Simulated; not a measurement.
The gradient vanishes at this geometry of H11Si5 (charge +1), reached from a start meant as [H11Si5]+.

```xyz
16

Si    -1.1551     0.4135     1.7759
Si     0.0849    -0.4265    -0.0184
Si    -0.5709     2.1267     0.3417
Si    -1.1651    -1.3794    -1.7797
Si     2.3843    -0.7771     0.3851
H     -0.4564     0.4441     3.0747
H     -2.5918     0.0788     1.7692
H      0.5886     2.9933     0.6354
H      0.2404     1.1054    -0.6993
H     -1.5310     2.6311    -0.6611
H     -0.3643    -1.2778    -3.0188
H     -1.3922    -2.7801    -1.3585
H     -2.4286    -0.6107    -1.8586
H      2.8052     0.2699     1.3443
H      2.4549    -2.1328     0.9752
H      3.0969    -0.6784    -0.9071
```
Charge +1, spin multiplicity 1.

Problem. Is this stationary point a minimum or a saddle point for r2SCAN/def2-TZVP, unrestricted? Give the evidence from the Hessian.

Solution. Minimum. Harmonic wavenumbers (cm⁻¹): 57, 70, 77, 89, 92, 98, 256, 322, 342, 366, 408, 430 (the lowest ones). No other multiplicity that converged ends lower. At this point <S²> = 0.00.
